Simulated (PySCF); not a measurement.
Species: C₆H₉O₂ (doublet state).
Cartesian coordinates in Å at the GFN2-xTB level; atoms count from 1:
```xyz
17
C6H9O2 angstrom
C     -1.3972    0.9537    0.4767
C     -0.8442   -0.4296    0.1497
C     -1.8633   -1.3049   -0.5644
O      0.2861   -0.3239   -0.7349
C      1.3613    0.2571   -0.2401
C      2.8078    0.3557   -0.5499
C      2.1742    0.5553    0.8228
O      2.3641    0.8500    1.9811
H     -1.6955    1.4625   -0.4375
H     -2.2614    0.8583    1.1275
H     -0.6424    1.5497    0.9847
H     -0.5060   -0.9142    1.0766
H     -1.4232   -2.2676   -0.8105
H     -2.1838   -0.8240   -1.4850
H     -2.7267   -1.4637    0.0747
H      3.1779    1.2364   -1.0659
H      3.3656   -0.5387   -0.8155
```

The hyperfine couplings belong to this conformer and change with its torsions.

Identity: `CC(C)O[C]1CC1=O` [radical].

Level of theory: UKS B3LYP, pcH-1 on C H O, non-relativistic, mean-field spin-orbit, GIAO (PySCF). The structure is a single GFN2-xTB conformer in the gas phase; no vibrational or solvent corrections. The geometry wasn't refined by DFT: couplings that depend on bond lengths, twists or pyramidal angles can differ widely from those at the functional's own minimum. Stability of the SCF solution: not tested.

(1) Match the computed a_iso(13C) values +60.6, -29.0, -21.0, -3.9, +0.6 MHz (means over equivalent nuclei) with the sites C1/C3; C2; C5; C6; C7.

(2) Match the computed a_iso(17O) values -23.4, -19.6 MHz with the sites O4; O8.

(3) Match the computed a_iso(1H) values +127.6, +8.7, -0.5 MHz (means over equivalent nuclei) with the sites H9 (×6); H12; H16/H17.

Answers

(1) 
```tsv
site	a_iso (MHz)	ρ(0) (bohr⁻³)	position	distance from C5 (Å)	spin population	largest |T| (MHz)
C1/C3	+0.6	+0.0005	3 bonds from C5	3.27	0.00	1.2
C2	-3.9	-0.0035	2 bonds from C5	2.34	-0.01	1.7
C5	+60.6	+0.0539	largest spin population	0.00	+0.51	92.2
C6	-29.0	-0.0258	1 bond from C5	1.48	-0.05	5.3
C7	-21.0	-0.0187	1 bond from C5	1.37	+0.02	14.6
```

(2) 
```
site  a_iso (MHz)  ρ(0) (bohr⁻³)         position  distance from C5 (Å)  spin population  largest |T| (MHz)
  O4        -23.4        +0.0386   1 bond from C5                  1.32            +0.13               58.3
  O8        -19.6        +0.0323  2 bonds from C5                  2.51            +0.27               89.9
```

(3) 
```
   site  a_iso (MHz)  ρ(0) (bohr⁻³)         position  distance from C5 (Å)  bound to  spin population there  largest |T| (MHz)
H9 (×6)         -0.5        -0.0001  4 bonds from C5                  3.67     C1/C3                   0.00                2.9
    H12         +8.7        +0.0019  3 bonds from C5                  2.57        C2                  -0.01                5.5
H16/H17       +127.6        +0.0285  2 bonds from C5                  2.23        C6                  -0.05                6.7
```

ρ(0) is the spin density at the nucleus and T the dipolar tensor; entries for several nuclei are means. The largest Mulliken spin populations are on C5 (+0.51), O8 (+0.27), O4 (+0.13) and H16 (+0.07).

The spin density at the nucleus, in bohr⁻³, is negative for C6 (-0.0258), C7 (-0.0187) and C2 (-0.0035), for instance. A restricted open-shell determinant has no negative spin density anywhere; here it arises because α and β orbitals differ (spin polarisation).

Class means assume fast exchange of nuclei equivalent by connectivity; if that motion is slow, each nucleus keeps its own coupling. The 1H value of +127.6 MHz is a mean of couplings from 103.9 to 151.3 MHz in this one geometry, not an average over conformers.

C5, the radical centre as drawn in `CC(C)O[C]1CC1=O`, holds a spin population of +0.51 out of 1.

The PySCF run behind this (17 atoms in its input) took 78 s on one thread of Arm Neoverse V1, with a peak memory of 0.97 GiB. The host was shared with other jobs, which can slow a run.
